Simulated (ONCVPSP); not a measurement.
# Pseudopotential generation for Fr: ONCV, PW91, fully relativistic.

```
Element                 : francium
Generator               : ONCVPSP 4.0.1
Type                    : optimised norm-conserving Vanderbilt (ONCV)
Functional              : PW91
Relativity              : fully relativistic
Frozen core             : [Xe] 4f14 5d10
Valence charge          : 9
Reference configuration : 6s2 6p6 7s0.75 (charge +0.25)
Partial waves           : 6s+7s: rc 3.05 bohr, ncon 4, nbas 7, qcut 3.1 1/bohr, 2 projectors; 6p: rc 2.90 bohr, ncon 3, nbas 7, qcut 4.4 1/bohr, 2 projectors, debl 3.9 Ha; d scattering state at 0.47 Ha: rc 2.35 bohr, ncon 5, nbas 8, qcut 3.7 1/bohr, 3 projectors, debl 1.3 Ha
Local potential         : polynomial inside 2.20 bohr (lpopt 3, dvloc0 0 Ha)
Core correction         : Teter function, fcfact 5.25, rcfact 1.7
```

Open shells are filled in proportion to 2j + 1.

Poles of the logarithmic derivatives, all-electron (AE) and pseudo (PS). s: poles at -1.0, 1.7 (AE) and -1.0, 1.6, 2.7 (PS) Ha. p3/2: poles at -0.1, 3.1 (AE) and -0.1, 3.1 (PS) Ha. p1/2: poles at -0.4, 2.7 (AE) and -0.4, 2.6 (PS) Ha. d5/2: poles at -2.0, 2.2 (AE) and -1.8, 2.2 (PS) Ha. d3/2: poles at -2.2, 2.0 (AE) and -1.9, 2.0 (PS) Ha. Test radii: s 3.09, p3/2 2.95, p1/2 2.95, d5/2 2.38, d3/2 2.38 bohr.

* Cutoffs needed: 5.2 Ha and 7.1 Ha (the cutoffs (Ha) at which the residual kinetic energy of the hardest occupied pseudo-wave falls to 1 and 0.1 mHa per electron) The cutoffs count occupied waves only; projector 3 of the d channel, the hardest unoccupied one, needs 56 Ha at the loose tolerance.
* Ghost test: ghosts flagged at negative energy: d5/2 at -49.0 eV, d3/2 at -52.4 eV; GHOST(+) flagged for d3/2 at 479.2 eV, d5/2 at 480.3 eV; a true bound ghost makes a file unfit for plane-wave use
* Largest excitation error: -12 meV (all-electron minus pseudo) for 6s2 6p6 7s0, out of 4 test configurations
* rms error of d²Exc/dni dnj: 8.32 mHa without and 2.12 mHa with the model core

Run time: the ONCVPSP run behind this took 10 s on one thread (processor not recorded).
